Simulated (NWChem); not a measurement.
|  | SMILES | formula | geometry optimised at |
|---|---|---|---|
| A | F[C]Cl | CClF, singlet | PBE0/def2-SVP |
| B | [F][Ge][F] | GeF2, singlet | PBE-D3(BJ)/def2-SVP |
| C | [F][La]([F])[F] | LaF3 | PBE0/def2-SVP |
| D | [Br][Zr]([Br])([Br])[Br] | ZrBr4 | PBE-D3(BJ)/def2-SVP |

Task: Rank by dipole moment, lowest first, as NWChem gives it at B3LYP/def2-SVP; def2 core potentials past Kr.

Result: D (0.00 D), A (1.00 D), B (2.44 D), C (4.04 D)
